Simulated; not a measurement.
Consider the substitution at a C–Ga bond: `C#[C][GaH][CH3]` + H₂Se → `C#C[SeH]` + `[CH3][GaH2]`.

Calculated with an electronic-structure code (gas phase, PBE0-D4/def2-TZVP geometries, no zero-point term in ΔE). CBS: MP2 limit from def2 TZ/QZ plus the TZ coupled-cluster correction, frozen cores. For Ga, Se outer-core shells are correlated without core-valence functions, which leaves a few kJ/mol of doubt a bond. Scalar relativity is left out up to krypton. Each species was taken in one conformer, which may not be the lowest.

`C#[C][GaH][CH3]`:

```xyz
9

C    -0.073   -2.001   -1.864
C    -0.049   -1.378   -0.828
Ga   -0.012   -0.368    0.811
C     0.051    1.584    0.666
H    -0.094   -2.554   -2.777
H    -0.029   -1.178    2.149
H    -0.769    1.936    0.035
H    -0.007    2.079    1.635
H     0.982    1.882    0.174
```

H₂Se:

Cartesian coordinates in Å:
```
Se 0.173 -0.423 0.510
H 0.153 -0.533 -0.953
H -0.326 0.955 0.443
```

`C#C[SeH]`:

Cartesian coordinates in Å:
```
C -0.668 -1.084 0.287
C -0.165 -0.087 -0.162
Se 0.512 1.405 -0.961
H -1.106 -1.965 0.692
H 1.427 1.732 0.144
```

`[CH3][GaH2]`:

Z-matrix (Å, degrees):
```
C
Ga 1 1.966
H 1 1.092 2 111.3
H 1 1.096 2 108.8 3 117.6
H 1 1.090 2 112.4 3 -123.0
H 2 1.574 1 121.1 3 142.3
H 2 1.575 1 120.1 3 -38.7
```

```json
{"species": "`C#[C][GaH][CH3]`", "CCSD(T)/CBS(def2) energy (Eh)": "-2041.04465"}
{"species": "H₂Se", "CCSD(T)/CBS(def2) energy (Eh)": "-2401.89790"}
{"species": "`C#C[SeH]`", "CCSD(T)/CBS(def2) energy (Eh)": "-2477.92583"}
{"species": "`[CH3][GaH2]`", "CCSD(T)/CBS(def2) energy (Eh)": "-1964.98082"}
```

Question: Work out ΔE.

Answer: ΔE = (-2477.92583) + (-1964.98082) − (-2041.04465) − (-2401.89790) = 0.03590 Eh = +94.3 kJ/mol.

Largest T1 diagnostic among the species: 0.013.

In def2-TZVPP, CCSD(T) changes the Hartree–Fock value by −3.6 kJ/mol (the triples alone add −0.7 kJ/mol) and MP2 changes it by −5.8 kJ/mol. Leaving LDA and LC-ωPBE aside and taking each functional with its dispersion term where it has one, the values, not all of them listed here, spread over 13.4 kJ/mol, from revPBE-D4 to BHLYP-D4.

Wall-clock times of runs on species here (3 to 9 atoms): revPBE-D4/def2-TZVPP single point (4 runs), 0.45 to 1.6 s each; PBE-D4/def2-TZVPP single point (4 runs), 0.8 to 1.9 s each; LC-wPBE/def2-TZVPP single point (4 runs), 0.72 to 2 s each; BHLYP-D4/def2-TZVPP single point (4 runs), 0.55 to 2.4 s each; CCSD(T)/def2-TZVPP single point (4 runs), 1.4 to 74 s each; PBE0-D4/def2-TZVP vibrational analysis (4 runs), 4.5 s to 1.7 min each. They ran on 2 to 4 threads of AMD EPYC 7B13 or AMD EPYC 7R13 (where recorded). Some hosts were shared with other jobs. The program was a development build.
